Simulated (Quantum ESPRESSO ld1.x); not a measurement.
Q: These are the eigenvalues of the occupied orbitals of an atom or ion with whole-number occupations (hartree). Calculated with ld1.x of Quantum ESPRESSO 7.5: Dirac Kohn-Sham, LDA (Slater exchange, Perdew-Zunger correlation), spin-unpolarised, spherical densities, point nucleus.

| orbital | eigenvalue |
|---|---|
| 1s1/2 | -4669.86 |
| 2s1/2 | -1104.85 |
| 2p1/2 | -1080.36 |
| 2p3/2 | -927.622 |
| 3s1/2 | -451.643 |

Which element is it, and in what charge state? The configuration may be excited. Open shells, if any, are shared by 2j + 1.

A: Z = 93, neptunium, charge +81: Np81+ in [Ne] 3s2. The list shows which subshells hold electrons but not how many an open one holds; the 1s level, -4669.9 hartree, gives Z - s = 96.6 by -(Z - s)^2/2, which with screening and relativity narrows Z to a few neighbours, and the depths of the outer levels then fix element, charge and occupations together.

Run time: the calculation behind this took 0.58 s of wall time on one thread (processor not recorded).
